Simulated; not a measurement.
Saddle point of CH11NSi2, closed shell (Si₂H₆ ([SiH3][SiH3]) + CH₅N ([CH3][NH2]) → CH₇NSi ([CH3][NH][SiH3]) + SiH₄; bonds formed: Si1–N7, Si2–H6; bonds broken: Si1–Si2, H6–N7), PBE0-D4/def2-TZVP structure:

| atom | x (Å) | y (Å) | z (Å) |
| --- | --- | --- | --- |
| Si1 | -1.2193 | 0.5287 | -0.6852 |
| Si2 | 0.5334 | -2.0110 | -0.6935 |
| H3 | -1.1392 | 0.2623 | -2.1315 |
| H4 | -1.9191 | -0.4416 | 0.1764 |
| H5 | -1.9165 | 1.8457 | -0.5038 |
| H6 | 0.8923 | 0.1153 | -0.3108 |
| N7 | 0.4204 | 1.0664 | -0.0049 |
| C8 | 0.4588 | 1.1732 | 1.4621 |
| H9 | 0.5051 | -2.8354 | 0.5695 |
| H10 | -0.5801 | -2.6294 | -1.5001 |
| H11 | 1.7667 | -2.5191 | -1.3939 |
| H12 | 0.7897 | 1.8996 | -0.4606 |
| H13 | 1.4344 | 1.5284 | 1.7911 |
| H14 | -0.3188 | 1.8466 | 1.8231 |
| H15 | 0.2920 | 0.1703 | 1.8621 |

Energies are electronic, without zero-point energy. Barriers and step energies count from the start structure reached by relaxing down the imaginary mode; all methods use the PBE0-D4 structures, on which another method's saddle can fall below an end. Computed with an electronic-structure code (basis: def2-TZVPP, with def2-QZVPP for the basis limit); correlated methods freeze the cores. B3LYP uses VWN-RPA correlation. Extrapolation: Hartree–Fock as exp(−7.88 √X), correlation as X^−2.97.

```
      method  barrier (kJ/mol)  step energy (kJ/mol)
       SPW92             115.3                 -17.4
      PBE-D4             139.3                 -15.9
     BLYP-D4             148.2                 -32.7
   r2SCAN-D4             150.8                 -28.7
      B97M-V             164.8                 -26.7
     PBE0-D4             150.8                 -21.2
    B3LYP-D4             157.9                 -35.5
  r2SCAN0-D4                 ?                 -30.9
    BHLYP-D4             172.3                 -41.3
CAM-B3LYP-D4                 ?                 -40.3
     wB97X-V             170.3                 -33.2
     wB97M-V             159.0                 -37.4
      B2PLYP             164.4                 -38.6
    PBE-QIDH                 ?                 -31.3
  RPA on PBE             166.1                 -38.7
          HF             206.7                 -52.2
         MP2             161.0                 -43.2
        CCSD             172.6                 -37.7
     CCSD(T)             164.8                 -35.6
```

Fill in the withheld barriers. (To be estimated.)

The calculation gives: r2SCAN0-D4 157.3; CAM-B3LYP-D4 164.4; PBE-QIDH 160.5 kJ/mol. Each is the energy of the saddle less that of the start structure, by the same method.

For comparison, the barrier by CCSD(T) at an estimated basis limit (MP2 extrapolated from triple and quadruple zeta, plus CCSD(T) − MP2 in triple zeta) is 163.7 kJ/mol.

T1 diagnostic: at most 0.013.

Labels in which every atom is bracketed show which atoms are joined, not bond orders.

For scale, one of the runs: CCSD(T)/def2-TZVPP, 300 basis functions, launched by `dft run in.yaml --threads 8 --pin off --events-out ev --progress --plain --max-ram 19148MiB`. The run took 2.4 min on 8 CPU threads of an Arm Neoverse V1 (shared host), with 9.8 GiB of host memory at its peak.
